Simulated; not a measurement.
Results of a calculation; reference values are marked as such.
Bk1.75+, 95.25 electrons, occupied as [Rn] 5f8.25 7s1 (fractional occupations, a model configuration). Level of theory: Dirac Kohn-Sham, BLYP, spin-unpolarised, spherical densities, finite nucleus; open shells are shared between the two j in proportion to 2j + 1; Fermi nuclear charge, rms radius 5.82 fm (estimated from 0.836 A^(1/3) + 0.57 fm) (a radial shooting solver on a logarithmic mesh with Libxc functionals).

Normalised radial functions P(r) = r R(r) (large component), r in bohr:

r	5d5/2	6p3/2	7s1/2
0.0008278	0.0000	0.0010	0.0263
0.001131	0.0000	0.0018	0.0316
0.001557	0.0001	0.0033	0.0376
0.002128	0.0002	0.0057	0.0434
0.00293	0.0004	0.0100	0.0487
0.004003	0.0010	0.0169	0.0519
0.005469	0.0024	0.0282	0.0511
0.007531	0.0057	0.0461	0.0434
0.01029	0.0129	0.0716	0.0267
0.01406	0.0285	0.1049	-0.0007
0.01936	0.0614	0.1420	-0.0366
0.02645	0.1220	0.1664	-0.0680
0.03613	0.2231	0.1529	-0.0755
0.04975	0.3667	0.0695	-0.0366
0.06797	0.4983	-0.0780	0.0424
0.0936	0.5008	-0.2143	0.1060
0.1279	0.2275	-0.1834	0.0652
0.1747	-0.3027	0.0675	-0.0751
0.2406	-0.7262	0.3115	-0.1459
0.3287	-0.4947	0.1667	0.0061
0.449	0.3839	-0.2900	0.2002
0.6184	1.1939	-0.4478	0.0996
0.8448	1.2255	0.0399	-0.2199
1.154	0.7154	0.6856	-0.3112
1.589	0.2424	0.8960	0.0185
2.171	0.0477	0.6392	0.4615
2.99	0.0044	0.2756	0.6518
4.085	0.0002	0.0710	0.4918
5.581	0.0000	0.0093	0.2135
7.685	0.0000	0.0004	0.0456
10.5	0.0000	0.0000	0.0043

5d5/2: eigenvalue -132.69 eV, 2 radial nodes at r = 0.148, 0.398 bohr, <r> = 0.801 bohr, 90 % of the charge inside 1.16 bohr. 6p3/2: eigenvalue -35.821 eV, 4 radial nodes at r = 0.0583, 0.163, 0.371, 0.830 bohr, <r> = 1.72 bohr, 90 % of the charge inside 2.49 bohr. 7s1/2: eigenvalue -14.942 eV, 6 radial nodes at r = 0.0140, 0.0582, 0.150, 0.326, 0.684, 1.57 bohr, <r> = 3.32 bohr, 90 % of the charge inside 4.74 bohr.

The calculation behind this took 0.15 s of wall time on one thread (processor not recorded).
